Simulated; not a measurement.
Reactions of CH$_{4}$AlNO (`N=[C](O)[AlH2]`).

Isolated molecules relaxed with PBE0-D4/def2-TZVP; ΔE leaves out vibrations. CBS: MP2 limit from def2 TZ/QZ plus the TZ coupled-cluster correction, frozen cores. This one scheme is used for every species. For Se outer-core shells are correlated without core-valence functions, which leaves a few kJ/mol of doubt a bond. Scalar relativity is left out up to krypton. Each species was taken in one conformer, which may not be the lowest.

(1) Order these by ΔE at CCSD(T)/CBS, lowest first. (Estimate.)
A. `N=[C](O)[AlH2]` + `BC1(O)CC1` → `B[C]1([AlH2])CC1` + `N=C(O)O`
B. `N=[C](O)[AlH2]` + `N=C[SeH]` → `[AlH2]/[N]=C\[SeH]` + `N=CO`
C. `N=[C](O)[AlH2]` + `C[SeH]` → `C[Se][AlH2]` + `N=CO`

Largest T1 diagnostic: 0.015, for `N=[C](O)[AlH2]`.

## Answers

(1) C (-1.33 eV), B (-1.05 eV), A (-0.57 eV).

Wall-clock times of runs on species here: PBE0-D4/def2-TZVP vibrational analysis (7 runs), 23 s to 3 min each. They ran on 2 threads of Arm Neoverse V1 or Arm Neoverse V2 (where recorded). Some shared hosts; development build.
